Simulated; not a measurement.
Values are calculated unless marked as measured or tabulated.
The seaborgium ion Sg2+, configuration [Rn] 5f14 6d3 7s1. Code: a radial shooting solver on a logarithmic mesh with Libxc functionals. Model: scalar-relativistic Kohn-Sham, exchange-only r2SCAN, spin-polarised, spherical densities, finite nucleus; open shells are filled with parallel spins first (spin-orbit coupling, left out, can overturn this in heavy ions); meta-GGA in the generalised Kohn-Sham scheme; Fermi nuclear charge, rms radius 5.97 fm (estimated from 0.836 A^(1/3) + 0.57 fm).

Local quantities along the radius. ELF = 1/(1 + alpha^2) is the electron localisation function; alpha = (tau - tau_W)/tau_unif compares the Pauli kinetic energy density with that of the uniform gas (summed over spins). tau is taken from the large components.

```
   r/bohr * ELF (the largest magnitude, 1, reaches the edge; | marks zero)
 0.001209 |                                                      *
 0.001652 |                                                      *
 0.002257 |                                                      *
 0.003083 |                                                      *
 0.004212 |                                                     *
 0.005754 |                                                    *
 0.007861 |                                              *
  0.01074 |                             *
  0.01479 |                 *
  0.02021 |                         *
   0.0276 |                                      *
  0.03771 |                                       *
  0.05152 |                       *
  0.07038 |                      *
  0.09616 |                                     *
   0.1314 |                            *
   0.1795 |                    *
   0.2452 |                                      *
   0.3349 |                         *
   0.4576 |                    *
   0.6251 |                                  *
    0.854 |                          *
    1.167 |                          *
    1.594 |                          *
    2.178 |                     *
    2.975 |                      *
    4.064 |         *
    5.552 |*
    7.585 *
```

On this mesh the ELF has minima near r = 0.015, 0.060, 0.15, 0.39, 1.0 bohr, which separate the shells, and maxima near 0.032 (0.75), 0.096 (0.69), 0.25 (0.70), 0.63 (0.64), 1.4 (0.52), 2.6 (0.42).

The calculation behind this took 0.44 s (wall time) on one thread of Arm Neoverse N1. The host was shared with other jobs.
